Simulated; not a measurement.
Reactions of C$_{2}$H$_{6}$F$_{2}$GeS (`C[S][Ge]([CH3])([F])[F]`).

Calculated with an electronic-structure code (gas phase, PBE0-D4/def2-TZVP geometries, no zero-point term in ΔE). CCSD(T)/CBS is the MP2 limit (def2-TZVPP, def2-QZVPP) plus CCSD(T) − MP2 in def2-TZVPP, frozen cores. This one scheme is used for every species, atoms too. Open shells (•) are unrestricted, without spin–orbit coupling. Spin–orbit coupling would lower the free atoms: a little for C, F, S; clearly for Ge. For Br, Ge outer-core shells are correlated without core-valence functions, so the limit isn't a true one: a few kJ/mol of doubt a bond, and 10 to 20 or more in all where bonds break to atoms. Scalar relativity is left out up to krypton. Each species was taken in one conformer, which may not be the lowest.

Order these by ΔE at CCSD(T)/CBS, lowest first. (Estimate.)
A. `C[S][Ge]([CH3])([F])[F]` + H–F → `[CH3][Ge]([F])([F])[F]` + CH₃SH
B. `C[S][Ge]([CH3])([F])[F]` → `[F][Ge][F]` + `CSC`
C. `C[S][Ge]([CH3])([F])[F]` + `C[S][Ge][OH]` → `C[O][Ge][S]C` + `C[S][GeH]([F])[F]`
D. `C[S][Ge]([CH3])([F])[F]` + `CO[SiH2]N` → `CCO[SiH2]N` + `C[S][GeH]([F])[F]`
E. `C[S][Ge]([CH3])([F])[F]` → 2 C• + 2 F• + Ge• + 6 H• + S•
F. `C[S][Ge]([CH3])([F])[F]` + H₂O → `[CH3][Ge]([OH])([F])[F]` + CH₃SH
G. `C[S][Ge]([CH3])([F])[F]` + HBr → `[CH3][Ge]([F])([F])[Br]` + CH₃SH
H. `C[S][Ge]([CH3])([F])[F]` + NH₃ → `[CH3][Ge]([NH2])([F])[F]` + CH₃SH

G (-31.0 kJ/mol), A (-17.5 kJ/mol), F (+2.0 kJ/mol), H (+25.9 kJ/mol), D (+39.8 kJ/mol), C (+111.6 kJ/mol), B (+137.6 kJ/mol), E (+4441.7 kJ/mol).

Largest T1 diagnostic: 0.015, for `[F][Ge][F]`.

Wall-clock times of runs on species here (2 to 14 atoms): PBE0-D4/def2-TZVPP single point (17 runs), 0.15 to 7.5 s each on 2 to 4 threads, plus one NVIDIA H100 GPU for one of the runs; PBE0-D4/def2-TZVP vibrational analysis (14 runs), 0.8 s to 4.7 min each on 2 to 4 threads, plus one NVIDIA H100 GPU for one of the runs. They ran on various AMD EPYC, Arm Neoverse and Intel Xeon processors (where recorded). Some hosts and some GPUs were shared, and the program was a development build.
